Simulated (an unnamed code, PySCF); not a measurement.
Gas-phase reaction 2 R1 → P1, each structure at its B3LYP-D3(BJ)/def2-TZVP stationary point, reached from a drawn start (curvature not checked).
R1, CS2 (SMILES [S+]#C[S-]) (charge 0, multiplicity 1):
```xyz
3

S      0.000     0.000    -1.553
C      0.000     0.000     0.000
S      0.000     0.000     1.553
```
P1, C2S4 (SMILES [S+]#C[S-].[S+]#C[S-]) (charge 0, multiplicity 1):
```xyz
6

S     -1.746     0.000    -1.552
C     -1.756     0.000     0.000
S     -1.746     0.000     1.552
S      1.746     1.552     0.000
C      1.756     0.000     0.000
S      1.746    -1.552     0.000
```

P less R. No zero-point or thermal terms. One arrangement of each flexible species, with no search for the lowest. No counterpoise correction.

Correlated levels freeze the cores. CBS(a, b) extrapolates the correlation energy as X⁻³ and adds the Hartree–Fock energy of set b.

Programs: the unnamed code with Gaussian orbitals; PySCF for the D3/D4 terms. Each number belongs to the level named beside it.

PBE/def2-TZVPPD gives 1.2 kJ/mol for the reaction energy.

### Question
Where do these levels fall relative to PBE: PBE-D3(BJ)/def2-TZVPPD, r2SCAN/def2-TZVPPD, B3LYP/def2-TZVPPD, wB97M-V/def2-TZVPPD, B2PLYP/def2-TZVPPD, MP2/CBS(aug-cc-pV(T+d)Z, aug-cc-pV(Q+d)Z), MP2/CBS(aug-cc-pV(T+d)Z, aug-cc-pV(Q+d)Z) + ΔCCSD(T)/aug-cc-pV(T+d)Z.

### Answer
PBE-D3(BJ)/def2-TZVPPD -10.3; r2SCAN/def2-TZVPPD -5.3; B3LYP/def2-TZVPPD 4.8; wB97M-V/def2-TZVPPD -10.1; B2PLYP/def2-TZVPPD -3.3; MP2/CBS(aug-cc-pV(T+d)Z, aug-cc-pV(Q+d)Z) -17.8; MP2/CBS(aug-cc-pV(T+d)Z, aug-cc-pV(Q+d)Z) + ΔCCSD(T)/aug-cc-pV(T+d)Z -11.5 kJ/mol. 1 of 7 lie above PBE; the widest gap is to MP2/CBS(aug-cc-pV(T+d)Z, aug-cc-pV(Q+d)Z).
